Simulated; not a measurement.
Program: an electronic-structure code. Geometries: PBE0-D4/def2-TZVP. ΔE: electronic, gas phase. CCSD(T)/CBS is the MP2 limit (def2-TZVPP, def2-QZVPP) plus CCSD(T) − MP2 in def2-TZVPP, frozen cores. This one scheme is used for every species. Functionals use def2-TZVPP. HSE06 is defined as in plane-wave codes. For Ga, Se outer-core shells are correlated without core-valence functions, which leaves a few kJ/mol of doubt a bond. Scalar relativity is left out up to krypton. One conformer a species, not always the lowest.

Consider the formal exchange of groups at the Se–Ga bond: `[CH3][Ga]([F])[SeH]` + `CC#N` → `N#CC[SeH]` + `[CH3][GaH][F]`.

Task: Is it downhill or uphill in electronic energy at CCSD(T)/CBS, and by how much? (Best estimate.)

Result: the program gave: Uphill: ΔE = +42.7 kcal/mol.

Task: What do these levels give: HSE06-D4, r2SCANh, HF/def2-TZVPP, CCSD(T)/def2-TZVPP, SCS-MP2/def2-QZVPP, HF/CBS(def2)? (Estimate.)

Result: The calculation gave: HSE06-D4 42.8, r2SCANh 43.7, HF/def2-TZVPP 44.3, CCSD(T)/def2-TZVPP 41.8, SCS-MP2/def2-QZVPP 41.6, HF/CBS(def2) 43.9 kcal/mol.

Largest T1 diagnostic among the species: 0.013.

From PBE to PBE0 (25 % exact exchange), in def2-TZVPP and without D4, ΔE moves by +1.2 kcal/mol. At CCSD(T), def2-SVP lies +1.2 kcal/mol from the extrapolated value and def2-TZVPP −0.9 kcal/mol. Leaving LDA and LC-ωPBE aside and taking each functional with its dispersion term where it has one, the values, not all of them listed here, spread over 4.1 kcal/mol, from revPBE-D4 to r2SCAN0-D4.

Wall-clock times of runs on species here (6 to 8 atoms): revPBE-D4/def2-TZVPP single point (4 runs), 0.4 to 4.1 s each on 2 to 4 threads; PBE0-D4/def2-TZVP vibrational analysis (4 runs), 12 to 93 s each on 2 to 4 threads, plus one NVIDIA H100 GPU for one of the runs. They ran on various AMD EPYC, Arm Neoverse and Intel Xeon processors (where recorded). Some hosts and some GPUs were shared with other jobs. The program was a development build.
